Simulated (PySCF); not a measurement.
Species: C3H6BrFSi.
Z-matrix (Å and degrees, PBE0-D3(BJ)/def2-SVP geometry), rows numbered from 1:
```
C 
C   1  1.3351
C   2  1.4953  1  125.14
Si  3  1.8668  2  111.28  1  -102.47
F   4  1.6224  3  109.33  2  -178.84
Br  4  2.2163  3  109.50  2   -61.05
H   1  1.0926  2  121.22  3   178.06
H   1  1.0950  2  121.69  3    -2.44
H   2  1.0966  1  118.88  3  -177.30
H   3  1.1033  2  111.82  1   137.10
H   3  1.1038  2  111.35  1    16.76
H   4  1.4826  3  113.59  2    60.76
```

Level of theory: PySCF 2.14.0, PBE0-D3(BJ)/def2-SVP geometry optimisation, gas phase.

Masses are those of the commonest isotopes; rigid-rotor values at the optimised geometry. The values belong to one conformer with, in the numbering `[CH2:1]=[CH:2][CH2:3][Si@@H:4]([F:5])[Br:6]`, C1–C2–C3–Si4 -102°, C2–C3–Si4–F5 -179°.

(1) What are A, B and C (GHz)?

(2) Classify the top.

(3) Is it planar, by Δ = Ic − Ia − Ib?

(4) Give the coordinates in the principal-axis frame, origin at the centre of mass.

(5) List the rotational levels J(Ka,Kc) to J = 3 (MHz).

(6) Which lines would a microwave search look for?

Answers

(1) Ia = 212.05, Ib = 445.52, Ic = 615.76 u·Å²; 505379 MHz·u·Å²/I gives 2383, 1134 and 820.7 MHz, that is A = 2.3833, B = 1.1343, C = 0.8207 GHz.

(2) An asymmetric top; Ray's κ = -0.599.

(3) Not planar: Δ = Ic − Ia − Ib = -41.81 u·Å². For a rigid frame Δ = −2 Σ m c², so Σ m c² = 20.91 u·Å² lies off the ab plane: 8.21 from hydrogen and 12.70 from heavier atoms. The atom farthest from that plane is 1.81 Å away.

(4) The sense of each axis is arbitrary; atoms in the order of the calculation.
```tsv
atom	mass (u)	a (Å)	b (Å)	c (Å)
C1	12.000	3.432	0.965	-0.416
C2	12.000	2.341	0.790	0.334
C3	12.000	1.739	-0.533	0.683
Si4	27.977	0.228	-0.884	-0.355
F5	18.998	-0.404	-2.313	0.081
Br6	78.918	-1.304	0.673	0.019
H7	1.008	3.800	1.965	-0.657
H8	1.008	4.001	0.116	-0.810
H9	1.008	1.804	1.673	0.701
H10	1.008	1.435	-0.579	1.742
H11	1.008	2.451	-1.358	0.504
H12	1.008	0.507	-0.938	-1.810
```

(5) Above 0(0,0):
J = 1: 1(0,1) 1955, 1(1,1) 3204, 1(1,0) 3518
J = 2: 2(0,2) 5813, 2(1,2) 6801, 2(1,1) 7741, 2(2,1) 11488, 2(2,0) 11540
J = 3: 3(0,3) 11479, 3(1,3) 12165, 3(1,2) 14041, 3(2,2) 17353, 3(2,1) 17605, 3(3,1) 24412, 3(3,0) 24418
The levels of one J sum to (2J + 1)J(J + 1)(A + B + C)/3.

(6) The dipole components are |μa| = 1.88 D, |μb| = 0.34 D, |μc| = 0.06 D. The squared components, which scale the intensities, stand as 1.00 : 0.03 : 0.00 (a : b : c). Some lines, for components of 0.1 D or more:

```csv
type,branch,"J(Ka,Kc)",MHz,lower level (cm⁻¹)
a,Q,"4(2,2) ← 4(2,3)",702,0.838
a,Q,"2(1,1) ← 2(1,2)",941,0.227
b,R,"3(1,2) ← 2(2,1)",2553,0.383
b,Q,"3(1,2) ← 3(0,3)",2562,0.383
b,R,"2(0,2) ← 1(1,1)",2609,0.107
b,R,"1(1,1) ← 0(0,0)",3204,0.000
b,Q,"3(2,2) ← 3(1,3)",5188,0.406
a,R,"3(1,3) ← 2(1,2)",5365,0.227
a,R,"3(2,1) ← 2(2,0)",6064,0.385
a,R,"3(1,2) ← 2(1,1)",6300,0.258
b,Q,"3(3,0) ← 3(2,1)",6813,0.587
a,R,"4(1,4) ← 3(1,3)",7104,0.406
b,Q,"4(3,2) ← 4(2,3)",7189,0.838
b,R,"4(1,4) ← 3(0,3)",7789,0.383
a,R,"4(3,2) ← 3(3,1)",7910,0.814
a,R,"4(3,1) ← 3(3,0)",7942,0.814
b,R,"2(2,1) ← 1(1,0)",7971,0.117
a,R,"4(2,2) ← 3(2,1)",8231,0.587
b,R,"2(2,0) ← 1(1,1)",8336,0.107
b,Q,"4(4,1) ← 4(3,2)",9761,1.078
b,R,"3(2,1) ← 2(1,2)",10804,0.227
b,R,"4(2,3) ← 3(1,2)",11092,0.468
b,R,"3(3,1) ← 2(2,0)",12872,0.385
b,R,"4(2,2) ← 3(1,3)",13670,0.406
b,R,"4(3,2) ← 3(2,1)",14718,0.587
b,R,"4(3,1) ← 3(2,2)",15007,0.579
b,R,"4(4,1) ← 3(3,0)",17666,0.814
b,R,"4(4,0) ← 3(3,1)",17672,0.814
```

Stationary, but not proved a minimum. No vibrational averaging or centrifugal distortion is included, and the geometry carries the error of its method. Quadrupole hyperfine structure (79Br) is left out.

Cost: the PBE0-D3(BJ)/def2-SVP geometry optimisation behind this (12 atoms in its input) needed 68 s of wall time on one thread of Arm Neoverse V1, with a peak memory of 0.52 GiB. The host was shared, so the time is rough.
